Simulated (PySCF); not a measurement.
C₆H₁₀NP.
Atom-mapped SMILES: `[CH3:1][CH2:2][n:3]1[cH:4][p:5][c:6]([CH3:7])[cH:8]1`

Structure used (GFN2-xTB), in Å, numbered top down from 1:
```xyz
18
C6H10NP angstrom
C     -2.3323    0.7966   -0.9460
C     -1.8085    0.3721    0.4256
N     -0.5394   -0.3018    0.3167
C     -0.4143   -1.6277    0.0937
P      1.2060   -2.1588   -0.0959
C      1.7282   -0.4790    0.1301
C      3.1510   -0.0213    0.1156
C      0.6559    0.3399    0.3292
H     -3.2921    1.2961   -0.8429
H     -2.4572   -0.0742   -1.5856
H     -1.6312    1.4777   -1.4230
H     -1.6829    1.2507    1.0647
H     -2.5229   -0.3045    0.9031
H     -1.3001   -2.2382    0.0625
H      3.2039    1.0597    0.2336
H      3.7127   -0.4882    0.9242
H      3.6322   -0.2956   -0.8222
H      0.6822    1.4028    0.4983
```

NICS = −σ at a ghost point: NICS(0) at the centroid of the ring atoms, NICS(1) 1 Å to either side along the normal of their mean plane, zz for the tensor component along that normal. Level: GIAO PBE0/pcSseg-1 (PySCF, non-relativistic, gas phase) on the GFN2-xTB geometry, one conformer.

Ring bond lengths (Å), with Mayer bond orders in brackets: N3–C4 1.350 (1.21), C4–P5 1.716 (1.43), P5–C6 1.773 (1.21), C6–C8 1.364 (1.50), C8–N3 1.357 (1.10).

Task: Give the NICS values of each ring in ppm.

Result: 
```tsv
ring	type	NICS(0)	NICS(1), two faces	NICS(1)zz, two faces	rms pucker (Å)	centre to ring atoms, mean (Å)
N3–C4–P5–C6–C8	5-membered ring with N and P; formal bonds all aromatic	-12.1	-10.5 / -10.7	-25.4 / -26.5	0.00	1.28
```

Task: What can be read from them?

Result: 
- N3–C4–P5–C6–C8: mean NICS(1)zz -26.0 ppm, shielded.

Task: How equal are the bonds by HOMA? HOMA takes Krygowski's 1993 parameters.

Result: 
- N3–C4–P5–C6–C8: HOMA 0.81; the largest term is that of P5–C6, α(R − Ropt)² = 0.68.

Task: What is the mean of the two in-plane components of NICS at the first NICS(1) probe listed for ring N3–C4–P5–C6–C8, 1 Å off the ring?

Result: The isotropic value is a third of the trace: (3 × -10.5 − (-25.4))/2 = -3.1 ppm.

Task: List the ring angles and the Hirshfeld charges of the ring atoms.

Result: 
- N3–C4–P5–C6–C8: N3 112.6° (+0.003 e), C4 114.2° (-0.088 e), P5 88.3° (-0.015 e), C6 110.8° (-0.082 e), C8 114.0° (-0.037 e); sum 540.0° against 540° for a flat convex ring.

Task: What are the shieldings of the ring atoms and their hydrogens in the same run (means over atoms taken as equivalent)?

Result: 
```csv
atoms,environment,σ isotropic (ppm)
N3,pyrrole-type nitrogen,59.0
C4,aromatic CH next to a ring nitrogen,27.8
P5,phosphorus bonded to 2 C,189.8
C6,substituted aromatic carbon,34.0
C8,aromatic CH next to a ring nitrogen,55.8
H14,aromatic hydrogen,23.83
H18,aromatic hydrogen,24.61
```

Timing: the PBE0/pcSseg-1 NMR shielding run behind this (18 atoms in its input) needed 89 s on one thread (processor not recorded).
